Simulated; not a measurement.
Reactions of BrHSi, SMILES `[SiH]Br`.

Computed with an electronic-structure code on PBE0-D4/def2-TZVP structures; ΔE is electronic, products minus reactants. CBS: MP2 limit from def2 TZ/QZ plus the TZ coupled-cluster correction, frozen cores. This one scheme is used for every species, atoms too. DFT in def2-TZVPP. B3LYP here is the variant with VWN-RPA as its local correlation; programs differ in this. No spin–orbit coupling; open shells (•) take unrestricted orbitals. Spin–orbit coupling would lower the free atoms: a little for Si; clearly for Br. Elements past krypton have def2 core potentials. Bonds to Br, Sn are less sure, by a few kJ/mol each and by 10 to 20 or more in all where they break to atoms, as the def2 sets lack core-valence functions. Scalar relativity is left out up to krypton. One conformer a species, not always the lowest.

```csv
reaction,B3LYP-D4 (kJ/mol),MP2/CBS(def2) (kJ/mol),ωB97M-V (kJ/mol),ωB97X-V (kJ/mol)
`[SiH]Br` + `[CH3]`• → `[Si]Br`• + CH₄,-151,-156,-148,-152
`[SiH]Br` + `[NH2][SnH2][OH]` → `N[SiH]` + `[OH][SnH2][Br]`,-108,-106,-107,-108
`[SiH]Br` + `CO[Si]C` → `C[SiH]` + `CO[Si]Br`,-24,-25,-24,-23
`[SiH]Br` + `NCOCO` → `N[Si]Br` + `COCO`,-195,-205,-195,-191
`[SiH]Br` + dimethylamine → `CN(C)[SiH]` + HBr,-1,-4,1,-1
`[SiH]Br` + `CO[Si](F)(Cl)Cl` → `CO[Si]Br` + `F[SiH](Cl)Cl`,-59,-61,-57,-55
`[SiH]Br` → Br• + H• + Si•,691,706,700,696
`[SiH]Br` + `F[C@H]1B[C@@H]1Cl` → `F[Si]Br` + `ClC1BC1`,-298,-320,-303,-295
`[SiH]Br` + NH₃ → `N[SiH]` + HBr,11,14,10,8
`[SiH]Br` + `F[C](F)F`• → `[Si]Br`• + trifluoromethane,-146,-161,-151,-149
```

Give the CCSD(T)/CBS values in the same order. (An estimate is asked.)

Computed: -149, -104, -22, -194, -2, -54, 703, -305, 13, -156 kJ/mol.

Largest T1 diagnostic: 0.015, for `N[SiH]`.

Wall times of runs on species here (2 to 12 atoms): PBE0-D4/def2-TZVPP single point (24 runs), 0.25 to 4.1 s each; B97M-V/def2-TZVPP single point (22 runs), 1 to 15 s each; PBE0-D4/def2-TZVP relaxation (24 runs), 0.85 to 61 s each; PBE0-D4/def2-TZVP vibrational analysis (22 runs), 1.7 s to 2.7 min each. They ran on 2 to 4 threads of various AMD EPYC, Arm Neoverse and Intel Xeon processors (where recorded). Some hosts were shared, so the times are rough. The program was a development build.
